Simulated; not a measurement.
Species: Og I. Configuration: [Rn] 5f14 6d10 7s1 7p6 7d1 (a chosen configuration; the ground configuration is not known). Calculated with a radial shooting solver on a logarithmic mesh with Libxc functionals: Dirac Kohn-Sham, BLYP, spin-unpolarised, spherical densities, finite nucleus; open shells fill j = l - 1/2 first; Fermi nuclear charge, rms radius 6.14 fm (estimated from 0.836 A^(1/3) + 0.57 fm).

Normalised radial functions P(r) = r R(r) (large component), r in bohr:

r            6d3/2    7p3/2    7d5/2
0.0004264   0.0000   0.0003   0.0000
0.0007229   0.0001   0.0008   0.0000
0.001236    0.0003   0.0022   0.0000
0.002095    0.0007   0.0053   0.0000
0.003581    0.0023   0.0127   0.0001
0.006071    0.0072   0.0282   0.0004
0.01029     0.0223   0.0554   0.0017
0.01759     0.0665   0.0870   0.0061
0.02983     0.1655   0.0783   0.0172
0.05058     0.2871  -0.0300   0.0336
0.08645     0.1753  -0.1207   0.0262
0.1466     -0.3068   0.0830  -0.0322
0.2505     -0.1289   0.0717  -0.0238
0.4248      0.5711  -0.2257   0.0690
0.7202     -0.4075   0.2713  -0.0415
1.231      -1.0289   0.0216  -0.0993
2.087      -0.3709  -0.6726   0.1110
3.539      -0.0320  -0.4780   0.3063
6.048      -0.0004  -0.0948   0.3421
10.26      0.0000  -0.0041   0.2483
17.53      0.0000  0.0000   0.0957
29.72       0.0000  0.0000   0.0133

6d3/2: eigenvalue -44.893 eV, 3 radial nodes at r = 0.107, 0.271, 0.619 bohr, <r> = 1.25 bohr, 90 % of the charge inside 1.82 bohr. 7p3/2: eigenvalue -8.835 eV, 5 radial nodes at r = 0.0453, 0.125, 0.275, 0.566, 1.25 bohr, <r> = 2.76 bohr, 90 % of the charge inside 4.05 bohr. 7d5/2 (empty): eigenvalue -0.423 eV, 4 radial nodes at r = 0.113, 0.282, 0.636, 1.65 bohr, <r> = 7.97 bohr, 90 % of the charge inside 13.5 bohr.

The calculation behind this took 0.31 s of wall time on one thread of Arm Neoverse N1. The host was shared, so the time is rough.
